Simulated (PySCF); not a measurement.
(Cl2In-mu-F)2: computed shieldings and shifts

(Cl2In-mu-F)2, Cl4F2In2.

Geometry:
```json
{"atom": "In1", "x (Å)": "-0.714", "y (Å)": "-0.503", "z (Å)": "1.401"}
{"atom": "Cl2", "x (Å)": "-1.535", "y (Å)": "-2.656", "z (Å)": "1.394"}
{"atom": "Cl3", "x (Å)": "-0.721", "y (Å)": "1.109", "z (Å)": "3.047"}
{"atom": "F4", "x (Å)": "1.159", "y (Å)": "-0.458", "z (Å)": "0.422"}
{"atom": "In5", "x (Å)": "0.749", "y (Å)": "0.483", "z (Å)": "-1.425"}
{"atom": "Cl6", "x (Å)": "0.760", "y (Å)": "-1.132", "z (Å)": "-3.067"}
{"atom": "Cl7", "x (Å)": "1.565", "y (Å)": "2.639", "z (Å)": "-1.408"}
{"atom": "F8", "x (Å)": "-1.124", "y (Å)": "0.432", "z (Å)": "-0.447"}
```

GIAO calculations in PySCF 2.14.0 with density-fitted response routines on the PBE0-D3(BJ)/def2-SVP structure: isolated species, scalar relativity only through the core potential, equivalent atoms averaged; basis pcSseg-1 (def2-TZVP on In).

Problem. Give the isotropic shieldings (ppm) with B3LYP, PBE0.

Solution. 
```json
{"atoms": "Cl2/Cl3/Cl6/Cl7", "environment": "chlorine bonded to In", "B3LYP": "935", "PBE0": "965"}
{"atoms": "F4/F8", "environment": "fluorine bonded to 2 In", "B3LYP": "319.7", "PBE0": "329.0"}
{"atoms": "HOMO–LUMO gap (eV)", "environment": "–", "B3LYP": "5.68", "PBE0": "6.26"}
```

Problem. And the chemical shifts, against references computed in the same way?

Solution. 
```tsv
atoms	nucleus, reference	B3LYP	PBE0
Cl2/Cl3/Cl6/Cl7	35Cl, HCl	-5	-21
F4/F8	19F, CFCl3	-147.8	-151.8
```

Problem. Which part of the shielding of Cl2/Cl3/Cl6/Cl7 depends on the functional?

Solution. Diamagnetic: B3LYP 1148, PBE0 1147 ppm; paramagnetic: B3LYP -213, PBE0 -183 ppm. The diamagnetic part, set mainly by inner electrons, hardly moves; the paramagnetic part goes with low-lying magnetically allowed excitations and carries the spread.

In is described by an effective core potential, so it has no shielding of its own here; spin–orbit effects on the atoms bonded to it, which can be large, are absent, and the values of these neighbours are rough. Unscaled 19F shifts against computed CFCl3 carry errors that often reach 10 to 50 ppm.

Wall times with 8 atoms in the input: B3LYP/pcSseg-1 In:def2-TZVP NMR shielding, 52 s; PBE0/pcSseg-1 In:def2-TZVP NMR shielding, 65 s. They ran on one thread of Arm Neoverse V2. This isn't a like-for-like benchmark. The hosts were shared with other jobs.
